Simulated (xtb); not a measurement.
Cl$_{3}$Ga, charge -1, doublet, at a GFN2-xTB geometry (such geometries of metal compounds can be far from the true shape) (a state made from the parent by changing its charge; the spin is typed, not shown lowest), atoms displaced at random by about 0.06 Å a coordinate; GFN2-xTB in xtb.

This input is right and runs as meant.

Input for xtb:
```
$ xtb mol.xyz --gfn 2 --chrg -1 --uhf 1 --ohess --json

# file mol.xyz
4

Ga    -0.18663819     0.22731362     0.39485893
Cl    -1.60693920    -1.19394200    -0.49341302
Cl     0.13001653     1.92656140    -1.00696562
Cl     1.82389134    -1.03654208     0.74399869
```

It converges to -15.28155 Eh.

Edit:
```diff
-$ xtb mol.xyz --gfn 2 --chrg -1 --uhf 1 --ohess --json
+$ xtb mol.xyz --gfn 2 --chrg -1 --uhf 1 --ohess --gnf2 --json
```

Q: Predict the outcome of the edited job.

A: An option is misspelt. The program ignores the option; the run is otherwise unchanged.

Edit:
```diff
-$ xtb mol.xyz --gfn 2 --chrg -1 --uhf 1 --ohess --json
+$ xtb mol.xyz --gfn 3 --chrg -1 --uhf 1 --ohess --json
```

Q: What does the program do after this edit?

A: --gfn 3 names no method. The program accepts it and gives the same energy as the correct input, -15.28155 Eh, so here the slip does no harm.

Edit:
```diff
-$ xtb mol.xyz --gfn 2 --chrg -1 --uhf 1 --ohess --json
+$ xtb mol.xyz --gfn 2 --chrg -1 --uhf 1 --ohess --alpb tlouene --json
```

Q: What does the program do after this edit?

A: The solvent name is misspelt. The program stops before any SCF cycle: `-1- solv_model_loadInternalParam: solvent: 'tlouene' is not parametrized`.
